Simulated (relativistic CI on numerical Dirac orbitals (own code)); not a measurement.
Radial Dirac CI calculation of Hs III.

Command:

```sh
python run_levels.py task.json out
```

Input:

```
atom Hs  Z=108  charge=2  electrons=106
nucleus A=269  rms_radius_fm=5.9666
hamiltonian dirac-coulomb  breit=on  qed=on  c_scale=10
orbitals kli  potential=per-configuration
slater_scale 1.2
correlation none
mixing on
grid step=0.0125 r_max=107.9
scf mixing=0.4 start=green max_iterations=30 tolerance=2e-08 node_fill=0.05
configurations
  [Rn] 5f14 6d5 7s
end
```

Output:

```
SCF 1: [Rn] 5f14 6d5 7s
 iter      energy (Ha)   residual   last orbital (Ha)
    1    -37570.048387   2.00e+00     -1.16228
    2    -37585.967568   4.72e-01     -0.85114
    3    -37586.886057   1.74e-01     -0.76140
    4    -37586.984042   5.50e-02     -0.75668
    5    -37586.978000   9.30e-03     -0.74583
    6    -37586.980418   1.72e-03     -0.74742
    7    -37586.980463   1.39e-03     -0.74710
    8    -37586.980266   2.79e-04     -0.74660
    9    -37586.980318   4.55e-05     -0.74664
   10    -37586.980312   2.47e-06     -0.74663
   11    -37586.980312   9.81e-08     -0.74663
   12    -37586.980312   4.04e-09     -0.74663
orbital energies (Ha): 5f5/2 -2.9728  5f7/2 -2.9709  6s -3.0900  6p1/2 -2.2608  6p3/2 -2.2548  6d3/2 -1.0069  6d5/2 -1.0061  7s -0.7466
configuration averages (Ha): Dirac-Coulomb, Breit, QED
  6d5 7s                      -37586.980312    0.556375   16.747097
levels: no., configuration, term, J, E (cm-1), weight
   1 6d5 7s                 7S   3                0.0  1.00
   2 6d5 7s                 5S   2            21263.6  1.00
   3 6d5 7s                 5G   2            31006.5  1.00
   4 6d5 7s                 5G   3            31007.0  1.00
   5 6d5 7s                 5G   4            31007.4  1.00
   6 6d5 7s                 5G   5            31007.8  1.00
   7 6d5 7s                 5G   6            31007.9  1.00
   8 6d5 7s                 5P   3            35744.4  1.00
   9 6d5 7s                 5P   2            35745.6  1.00
  10 6d5 7s                 5P   1            35748.8  1.00
  11 6d5 7s                 5D   0            37248.0  1.00
  12 6d5 7s                 5D   4            37249.3  1.00
  13 6d5 7s                 5D   1            37250.7  1.00
  14 6d5 7s                 5D   2            37254.4  1.00
lowest total energy -37569.927662 Ha
end: converged
```

Against the reference input this run has: speed of light × 10, iteration limit 30, Slater scale 1.2. The reference run ends at -42718.297276 Ha with Breit and QED terms. With a changed speed of light or nuclear radius the levels are not those of the real ion, and the QED model is not rescaled.

With so few configurations and no correlation, terms lie too far apart (by 10 to 50 % or more near neutrality), their order can be wrong, and levels of other configurations are missing. Terms and fine structure of an open d or f shell near neutrality can be off by tens of per cent either way.

Run time about 0.31 s of CPU on one thread of Neoverse-N1 (shared host).
